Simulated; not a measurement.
Nudged elastic band run: CH$_{5}$NSiZn

The input (input.yaml):

```yaml
crystal:
  periodic: [false, false, false]
  atoms:
    - { symbol: "N", position_ang: [0.1979, 2.853855, -1.15451] }
    - { symbol: C, position_ang: [0.714488, 2.050514, -0.291112] }
    - { symbol: Zn, position_ang: [0.229398, 0.160402, 0.130426] }
    - { symbol: Si, position_ang: [-0.397667, -2.098078, 0.5873] }
    - { symbol: H, position_ang: [-0.576762, 2.395665, -1.67391] }
    - { symbol: H, position_ang: [1.556758, 2.500112, 0.29589] }
    - { symbol: H, position_ang: [-0.680358, -2.877417, -0.67539] }
    - { symbol: H, position_ang: [0.686493, -2.84754, 1.32486] }
    - { symbol: H, position_ang: [-1.64175, -2.183713, 1.439245] }
basis:
  gaussian: { orbitals: def2-SVP }
hamiltonian:
  xc: pbe
neb:
  order_check: false
  images: 5
  f_tol: 0.05
  max_iterations: 60
  final_atoms:
    - { symbol: "N", position_ang: [0.76503163, 2.71131101, -1.26602976] }
    - { symbol: C, position_ang: [0.28355213, 2.1613119, -0.20600728] }
    - { symbol: Zn, position_ang: [-0.0480723, 0.23063734, 0.18398336] }
    - { symbol: Si, position_ang: [-0.41586247, -2.09521896, 0.58907928] }
    - { symbol: H, position_ang: [0.99219263, 1.99722492, -1.98611264] }
    - { symbol: H, position_ang: [0.02133477, 2.89221239, 0.60198619] }
    - { symbol: H, position_ang: [-1.63013677, -2.61724438, -0.14078586] }
    - { symbol: H, position_ang: [0.7538962, -2.9446672, 0.15095873] }
    - { symbol: H, position_ang: [-0.63343582, -2.38176702, 2.05572699] }
  initial_path:
    images:
      - { positions_ang: [[0.1979, 2.853855, -1.15451], [0.714488, 2.050514, -0.291112], [0.229398, 0.160402, 0.130426], [-0.397667, -2.098078, 0.5873], [-0.576762, 2.395665, -1.67391], [1.556758, 2.500112, 0.29589], [-0.680358, -2.877417, -0.67539], [0.686493, -2.84754, 1.32486], [-1.64175, -2.183713, 1.439245]] }
      - { positions_ang: [[0.06199496, 2.474507, -1.1417194], [0.62842916, 1.88233011, -0.22982429], [0.66729953, 0.1017542, 0.28038221], [-0.29810501, -1.94120199, 0.57956123], [-0.49897661, 1.93295667, -1.7400123], [1.22509372, 2.44789733, 0.41069211], [-0.57578536, -2.13330131, -0.610553], [0.33164769, -2.88839465, 0.89618369], [-1.45309808, -1.92274736, 1.53808873]] }
      - { positions_ang: [[-0.07391007, 2.09515901, -1.1289288], [0.54237033, 1.71414622, -0.16853658], [1.10520106, 0.04310641, 0.43033842], [-0.19854303, -1.78432599, 0.57182247], [-0.42119122, 1.47024833, -1.8061146], [0.89342943, 2.39568267, 0.52549423], [-0.47121272, -1.38918563, -0.545716], [-0.02319763, -2.9292493, 0.46750739], [-1.26444616, -1.66178172, 1.63693247]] }
      - { positions_ang: [[-0.20981511, 1.71581101, -1.1161382], [0.45631149, 1.54596233, -0.10724887], [1.54310259, -0.01554139, 0.58029464], [-0.09898104, -1.62744998, 0.5640837], [-0.34340583, 1.00754, -1.8722169], [0.56176515, 2.343468, 0.64029634], [-0.36664007, -0.64506994, -0.480879], [-0.37804294, -2.97010394, 0.03883108], [-1.07579424, -1.40081608, 1.7357762]] }
      - { positions_ang: [[0.11513381, 2.04764434, -1.16610205], [0.39872504, 1.75107885, -0.14016834], [1.01271096, 0.06651819, 0.44819088], [-0.20460818, -1.78337297, 0.57241556], [0.10179366, 1.33743497, -1.91018215], [0.38162169, 2.5263828, 0.62752629], [-0.78780564, -1.30246142, -0.36751462], [-0.0007299, -2.96162503, 0.07620696], [-0.92834144, -1.72779973, 1.84242647]] }
      - { positions_ang: [[0.44008272, 2.37947767, -1.21606591], [0.34113858, 1.95619537, -0.17308781], [0.48231933, 0.14857776, 0.31608712], [-0.31023533, -1.93929597, 0.58074742], [0.54699314, 1.66732995, -1.94814739], [0.20147823, 2.7092976, 0.61475624], [-1.2089712, -1.9598529, -0.25415024], [0.37658315, -2.95314611, 0.11358285], [-0.78088863, -2.05478337, 1.94907673]] }
      - { positions_ang: [[0.76503163, 2.71131101, -1.26602976], [0.28355213, 2.1613119, -0.20600728], [-0.0480723, 0.23063734, 0.18398336], [-0.41586247, -2.09521896, 0.58907928], [0.99219263, 1.99722492, -1.98611264], [0.02133477, 2.89221239, 0.60198619], [-1.63013677, -2.61724438, -0.14078586], [0.7538962, -2.9446672, 0.15095873], [-0.63343582, -2.38176702, 2.05572699]] }
```

Launched with:

```bash
$ dft run input.yaml --threads 2 --pin off --max-ram 3072MiB --backend cpu --events-out ev --progress --plain --runs-dir out
```

Output, in part (warnings, iteration lines):

```
NEB end point (image 0): max|allowed force component| = 3.724e-3 eV/Å (the criterion of neb.relax_end_points is 1.000e-2)
NEB end point (image 6): max|allowed force component| = 1.629e-2 eV/Å (the criterion of neb.relax_end_points is 1.000e-2)
NEB iter   1: max|band force component| = 1.901e1 eV/Å  barrier→ = 4.4787 eV  barrier← = 4.4786 eV  Δτ_max = 0.2000 Å  (223 SCF iters)
NEB iter   2: max|band force component| = 5.006e0 eV/Å  barrier→ = 1.5332 eV  barrier← = 1.5332 eV  Δτ_max = 0.2000 Å  (175 SCF iters)
NEB iter   3: max|band force component| = 1.894e0 eV/Å  barrier→ = 1.2024 eV  barrier← = 1.2023 eV  Δτ_max = 0.1996 Å  (177 SCF iters)
NEB iter   4: max|band force component| = 1.245e0 eV/Å  barrier→ = 0.9315 eV  barrier← = 0.9314 eV  Δτ_max = 0.1988 Å  (170 SCF iters)
NEB iter   5: max|band force component| = 8.161e-1 eV/Å  barrier→ = 0.7384 eV  barrier← = 0.7383 eV  Δτ_max = 0.2000 Å  (158 SCF iters)
NEB iter   6: max|band force component| = 5.679e-1 eV/Å  barrier→ = 0.5463 eV  barrier← = 0.5462 eV  Δτ_max = 0.2000 Å  (159 SCF iters)
NEB iter   7: max|band force component| = 2.897e-1 eV/Å  barrier→ = 0.4255 eV  barrier← = 0.4255 eV  CI = image 3  Δτ_max = 0.1999 Å  (158 SCF iters)
NEB iter   8: max|band force component| = 3.126e-1 eV/Å  barrier→ = 0.3040 eV  barrier← = 0.3040 eV  CI = image 3  Δτ_max = 0.1993 Å  (146 SCF iters)
NEB iter   9: max|band force component| = 4.126e-1 eV/Å  barrier→ = 0.2114 eV  barrier← = 0.2113 eV  CI = image 3  Δτ_max = 0.1000 Å  (148 SCF iters)
NEB iter  10: max|band force component| = 3.519e-1 eV/Å  barrier→ = 0.1739 eV  barrier← = 0.1738 eV  CI = image 3  Δτ_max = 0.1001 Å  (146 SCF iters)
NEB iter  11: max|band force component| = 5.311e-1 eV/Å  barrier→ = 0.1425 eV  barrier← = 0.1425 eV  CI = image 3  Δτ_max = 0.0504 Å  (145 SCF iters)
NEB iter  12: max|band force component| = 3.277e-1 eV/Å  barrier→ = 0.1315 eV  barrier← = 0.1315 eV  CI = image 3  Δτ_max = 0.1001 Å  (148 SCF iters)
NEB iter  13: max|band force component| = 3.947e-1 eV/Å  barrier→ = 0.1145 eV  barrier← = 0.1145 eV  CI = image 3  Δτ_max = 0.1991 Å  (148 SCF iters)
NEB iter  14: max|band force component| = 3.559e-1 eV/Å  barrier→ = 0.0712 eV  barrier← = 0.0712 eV  CI = image 3  Δτ_max = 0.1963 Å  (149 SCF iters)
NEB iter  15: max|band force component| = 5.640e-1 eV/Å  barrier→ = 0.0683 eV  barrier← = 0.0682 eV  CI = image 3  Δτ_max = 0.0998 Å  (147 SCF iters)
NEB iter  16: max|band force component| = 5.251e-1 eV/Å  barrier→ = 0.0690 eV  barrier← = 0.0689 eV  CI = image 3  Δτ_max = 0.1994 Å  (148 SCF iters)
NEB iter  17: max|band force component| = 4.525e-1 eV/Å  barrier→ = 0.0962 eV  barrier← = 0.0962 eV  CI = image 3  Δτ_max = 0.1985 Å  (140 SCF iters)
NEB iter  18: max|band force component| = 3.851e-1 eV/Å  barrier→ = 0.1271 eV  barrier← = 0.1271 eV  CI = image 3  Δτ_max = 0.2000 Å  (149 SCF iters)
NEB iter  19: max|band force component| = 4.938e-1 eV/Å  barrier→ = 0.1741 eV  barrier← = 0.1740 eV  CI = image 3  Δτ_max = 0.1994 Å  (147 SCF iters)
NEB iter  20: max|band force component| = 4.493e-1 eV/Å  barrier→ = 0.2205 eV  barrier← = 0.2204 eV  CI = image 3  Δτ_max = 0.1995 Å  (146 SCF iters)
NEB iter  21: max|band force component| = 5.844e-1 eV/Å  barrier→ = 0.2692 eV  barrier← = 0.2692 eV  CI = image 3  Δτ_max = 0.1984 Å  (145 SCF iters)
NEB iter  22: max|band force component| = 5.339e-1 eV/Å  barrier→ = 0.3327 eV  barrier← = 0.3326 eV  CI = image 3  Δτ_max = 0.1978 Å  (145 SCF iters)
NEB iter  23: max|band force component| = 4.903e-1 eV/Å  barrier→ = 0.4201 eV  barrier← = 0.4200 eV  CI = image 3  Δτ_max = 0.0996 Å  (144 SCF iters)
NEB iter  24: max|band force component| = 6.762e-1 eV/Å  barrier→ = 0.4871 eV  barrier← = 0.4870 eV  CI = image 3  Δτ_max = 0.0998 Å  (148 SCF iters)
NEB iter  25: max|band force component| = 9.370e-1 eV/Å  barrier→ = 0.5770 eV  barrier← = 0.5769 eV  CI = image 3  Δτ_max = 0.2000 Å  (148 SCF iters)
NEB iter  26: max|band force component| = 1.101e0 eV/Å  barrier→ = 0.7851 eV  barrier← = 0.7851 eV  CI = image 3  Δτ_max = 0.1992 Å  (145 SCF iters)
NEB iter  27: max|band force component| = 6.536e-1 eV/Å  barrier→ = 0.5658 eV  barrier← = 0.5658 eV  CI = image 3  Δτ_max = 0.1888 Å  (146 SCF iters)
NEB iter  28: max|band force component| = 1.666e0 eV/Å  barrier→ = 0.6929 eV  barrier← = 0.6928 eV  CI = image 3  Δτ_max = 0.1011 Å  (158 SCF iters)
NEB iter  29: max|band force component| = 1.785e0 eV/Å  barrier→ = 0.7222 eV  barrier← = 0.7222 eV  CI = image 3  Δτ_max = 0.1968 Å  (149 SCF iters)
NEB iter  30: max|band force component| = 2.456e0 eV/Å  barrier→ = 1.0050 eV  barrier← = 1.0049 eV  CI = image 3  Δτ_max = 0.2000 Å  (149 SCF iters)
NEB iter  31: max|band force component| = 2.358e0 eV/Å  barrier→ = 1.1478 eV  barrier← = 1.1478 eV  CI = image 3  Δτ_max = 0.2000 Å  (159 SCF iters)
NEB iter  32: max|band force component| = 2.232e0 eV/Å  barrier→ = 1.1574 eV  barrier← = 1.1574 eV  CI = image 3  Δτ_max = 0.1987 Å  (148 SCF iters)
NEB iter  33: max|band force component| = 2.318e0 eV/Å  barrier→ = 1.0773 eV  barrier← = 1.0773 eV  CI = image 3  Δτ_max = 0.1985 Å  (146 SCF iters)
NEB iter  34: max|band force component| = 2.283e0 eV/Å  barrier→ = 0.9511 eV  barrier← = 0.9511 eV  CI = image 3  Δτ_max = 0.1999 Å  (146 SCF iters)
NEB iter  35: max|band force component| = 1.691e0 eV/Å  barrier→ = 0.5698 eV  barrier← = 0.5697 eV  CI = image 3  Δτ_max = 0.1985 Å  (155 SCF iters)
NEB iter  36: max|band force component| = 1.397e0 eV/Å  barrier→ = 0.4816 eV  barrier← = 0.4816 eV  CI = image 3  Δτ_max = 0.1999 Å  (148 SCF iters)
NEB iter  37: max|band force component| = 1.513e0 eV/Å  barrier→ = 0.5171 eV  barrier← = 0.5171 eV  CI = image 3  Δτ_max = 0.1969 Å  (153 SCF iters)
NEB iter  38: max|band force component| = 1.740e0 eV/Å  barrier→ = 0.5466 eV  barrier← = 0.5466 eV  CI = image 3  Δτ_max = 0.1996 Å  (152 SCF iters)
NEB iter  39: max|band force component| = 1.573e0 eV/Å  barrier→ = 0.4604 eV  barrier← = 0.4603 eV  CI = image 3  Δτ_max = 0.1972 Å  (154 SCF iters)
NEB iter  40: max|band force component| = 1.160e0 eV/Å  barrier→ = 0.3617 eV  barrier← = 0.3616 eV  CI = image 3  Δτ_max = 0.1996 Å  (147 SCF iters)
NEB iter  41: max|band force component| = 8.894e-1 eV/Å  barrier→ = 0.3337 eV  barrier← = 0.3336 eV  CI = image 3  Δτ_max = 0.1982 Å  (159 SCF iters)
NEB iter  42: max|band force component| = 5.976e-1 eV/Å  barrier→ = 0.2702 eV  barrier← = 0.2702 eV  CI = image 3  Δτ_max = 0.2000 Å  (146 SCF iters)
NEB iter  43: max|band force component| = 4.431e-1 eV/Å  barrier→ = 0.1972 eV  barrier← = 0.1971 eV  CI = image 3  Δτ_max = 0.2000 Å  (146 SCF iters)
NEB iter  44: max|band force component| = 4.115e-1 eV/Å  barrier→ = 0.1514 eV  barrier← = 0.1513 eV  CI = image 3  Δτ_max = 0.1935 Å  (145 SCF iters)
NEB iter  45: max|band force component| = 5.341e-1 eV/Å  barrier→ = 0.1975 eV  barrier← = 0.1975 eV  CI = image 3  Δτ_max = 0.1000 Å  (153 SCF iters)
NEB iter  46: max|band force component| = 4.156e-1 eV/Å  barrier→ = 0.1720 eV  barrier← = 0.1720 eV  CI = image 3  Δτ_max = 0.2000 Å  (146 SCF iters)
NEB iter  47: max|band force component| = 6.724e-1 eV/Å  barrier→ = 0.1401 eV  barrier← = 0.1400 eV  CI = image 3  Δτ_max = 0.1000 Å  (151 SCF iters)
NEB iter  48: max|band force component| = 3.777e-1 eV/Å  barrier→ = 0.1520 eV  barrier← = 0.1520 eV  CI = image 3  Δτ_max = 0.1988 Å  (149 SCF iters)
NEB iter  49: max|band force component| = 5.225e-1 eV/Å  barrier→ = 0.2025 eV  barrier← = 0.2024 eV  CI = image 3  Δτ_max = 0.1978 Å  (146 SCF iters)
NEB iter  50: max|band force component| = 7.973e-1 eV/Å  barrier→ = 0.2404 eV  barrier← = 0.2403 eV  CI = image 3  Δτ_max = 0.1986 Å  (146 SCF iters)
NEB iter  51: max|band force component| = 1.009e0 eV/Å  barrier→ = 0.3347 eV  barrier← = 0.3346 eV  CI = image 3  Δτ_max = 0.1999 Å  (146 SCF iters)
NEB iter  52: max|band force component| = 1.116e0 eV/Å  barrier→ = 0.4150 eV  barrier← = 0.4150 eV  CI = image 3  Δτ_max = 0.2000 Å  (151 SCF iters)
NEB iter  53: max|band force component| = 1.095e0 eV/Å  barrier→ = 0.5041 eV  barrier← = 0.5041 eV  CI = image 3  Δτ_max = 0.2000 Å  (145 SCF iters)
NEB iter  54: max|band force component| = 1.358e0 eV/Å  barrier→ = 0.6458 eV  barrier← = 0.6457 eV  CI = image 3  Δτ_max = 0.2000 Å  (147 SCF iters)
NEB iter  55: max|band force component| = 1.796e0 eV/Å  barrier→ = 0.9373 eV  barrier← = 0.9373 eV  CI = image 3  Δτ_max = 0.1894 Å  (156 SCF iters)
NEB iter  56: max|band force component| = 2.166e0 eV/Å  barrier→ = 1.1022 eV  barrier← = 1.1021 eV  CI = image 3  Δτ_max = 0.1997 Å  (156 SCF iters)
NEB iter  57: max|band force component| = 2.439e0 eV/Å  barrier→ = 1.0881 eV  barrier← = 1.0880 eV  CI = image 3  Δτ_max = 0.1988 Å  (154 SCF iters)
NEB iter  58: max|band force component| = 2.491e0 eV/Å  barrier→ = 1.0113 eV  barrier← = 1.0112 eV  CI = image 3  Δτ_max = 0.1996 Å  (157 SCF iters)
NEB iter  59: max|band force component| = 2.098e0 eV/Å  barrier→ = 0.8806 eV  barrier← = 0.8805 eV  CI = image 3  Δτ_max = 0.1981 Å  (158 SCF iters)
NEB iter  60: max|band force component| = 1.383e0 eV/Å  barrier→ = 0.6336 eV  barrier← = 0.6335 eV  CI = image 3  Δτ_max = 0.2000 Å  (147 SCF iters)
Error: NEB band did not converge after 60 iterations: max|band force component| = 1.38e0 eV/Å (threshold 5.0e-2); raise `neb.max_iterations` in a new run, which can start from the last band evaluated (`neb.initial_path`, with `crystal.atoms` and `neb.final_atoms` set to its first and last images), …
```

The run ended unconverged. The band didn't meet its force threshold, so its energies are provisional: the largest band force was still 1.38 eV/Å, and over the last iterations the top moved between 0.63 and 1.01 eV. Neighbouring images lie up to 1.8 Å apart, so the band is torn or far too coarse.

Final band:

| image | path coordinate (Å) | energy (eV) |
| --- | --- | --- |
| 0 | 0.00 | 0.00 |
| 1 | 1.63 | 0.01 |
| 2 | 3.25 | 0.15 |
| 3 | 4.87 | 0.63 |
| 4 | 6.72 | 0.12 |
| 5 | 8.57 | 0.00 |
| 6 | 10.42 | 0.00 |

Run time: 14 min on 2 threads of Arm Neoverse N1, on a shared host, peak memory 0.15 GiB.
